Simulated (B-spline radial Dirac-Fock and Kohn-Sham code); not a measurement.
## Magnetic form factor of the 4f shell of Ra³²⁺

System: Ra³²⁺ in the configuration [Kr] 4d10 4f10.

These are calculated numbers from a radial atomic solver; the model is Dirac-Fock orbitals of the configuration average with a finite nucleus. ⟨j_K⟩ is the integral of the 4f radial density with the spherical Bessel function j_K(4πsr), s = sin θ/λ.

Hund's rules give S = 2, L = 6, J = 8 for 4f10, so g = 1.250, and the dipole approximation is F = ⟨j0⟩ + C₂⟨j2⟩ with C₂ = (2 − g)/g = 0.600.

| s (Å⁻¹) | ⟨j0⟩ | ⟨j2⟩ | ⟨j4⟩ | ⟨j6⟩ | F (dipole) |
| --- | --- | --- | --- | --- | --- |
| 0 | 1.0000 | 0.0000 | 0.0000 | 0.0000 | 1.0000 |
| 0.05 | 0.9974 | 0.0010 | 0.0000 | 0.0000 | 0.9980 |
| 0.1 | 0.9896 | 0.0042 | 0.0000 | 0.0000 | 0.9921 |
| 0.15 | 0.9767 | 0.0093 | 0.0000 | 0.0000 | 0.9822 |
| 0.2 | 0.9589 | 0.0163 | 0.0001 | 0.0000 | 0.9687 |
| 0.25 | 0.9365 | 0.0251 | 0.0003 | 0.0000 | 0.9515 |
| 0.3 | 0.9098 | 0.0354 | 0.0005 | 0.0000 | 0.9310 |
| 0.35 | 0.8793 | 0.0470 | 0.0010 | 0.0000 | 0.9075 |
| 0.4 | 0.8453 | 0.0597 | 0.0016 | 0.0000 | 0.8811 |
| 0.45 | 0.8083 | 0.0733 | 0.0025 | 0.0001 | 0.8522 |
| 0.5 | 0.7688 | 0.0874 | 0.0036 | 0.0001 | 0.8212 |
| 0.6 | 0.6844 | 0.1163 | 0.0070 | 0.0003 | 0.7542 |
| 0.7 | 0.5961 | 0.1445 | 0.0119 | 0.0006 | 0.6827 |
| 0.8 | 0.5075 | 0.1700 | 0.0184 | 0.0013 | 0.6095 |
| 0.9 | 0.4219 | 0.1916 | 0.0263 | 0.0023 | 0.5369 |
| 1 | 0.3419 | 0.2084 | 0.0356 | 0.0038 | 0.4669 |
| 1.1 | 0.2691 | 0.2198 | 0.0457 | 0.0059 | 0.4010 |
| 1.2 | 0.2048 | 0.2259 | 0.0564 | 0.0086 | 0.3403 |
| 1.4 | 0.1028 | 0.2233 | 0.0772 | 0.0159 | 0.2367 |
| 1.6 | 0.0341 | 0.2056 | 0.0950 | 0.0253 | 0.1574 |

Radial moments of the shell: ⟨r²⟩ = 0.1424, ⟨r⁴⟩ = 0.03352, ⟨r⁶⟩ = 0.01186 in powers of bohr.
